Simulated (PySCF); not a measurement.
Series: adamantane-like sesquioxide and sesquichalcogenide cages. Isolated molecules, 0 K electronic values unless said otherwise. Each species was relaxed from one start; no search for lower structures was made at this level. Multiplicities of some members were assumed. In the def2 sets, heavy atoms carry core potentials. All members: neutral, multiplicity 1. Level: B3LYP-D3(BJ)/def2-SVP (PySCF), beside PBE-D3(BJ)/def2-SVP // B3LYP-D3(BJ)/def2-SVP (PySCF) at the same geometries. B3LYP has the VWN-RPA correlation part, as in Gaussian.  Orbital energies are measured against the vacuum level.

```tsv
species	HOMO, PBE (eV)	HOMO, B3LYP-D3(BJ) (eV)
B4O6	-7.20	-8.70
Ga4O6	-6.54	-7.90
In4O6	-6.07	-7.37
As4Se6	-5.89	-6.72
Sc4O6	-4.97	-6.18
Y4O6	-4.64	withheld
```

Q: Fit y = a + b·x, y being the HOMO at the first level, to the 5 complete rows by least squares, with x = the PBE value in eV. Give a, b and the rms residual, and predict the withheld value.

A: Means of the 5 rows: x̄ = -6.134, ȳ = -7.374 eV. Σ(x − x̄)² = 2.7197 and Σ(x − x̄)(y − ȳ) = 3.1767, so b = 1.168 and a = ȳ − b·x̄ = -0.209 eV. The rms residual is 0.189 eV. At x = -4.64 the line gives -5.63 eV, outside the range of the fitted rows. The run for Y4O6 gave -5.74 eV, so the line is off by 0.11 eV, within twice the rms residual.

Codes: PySCF.
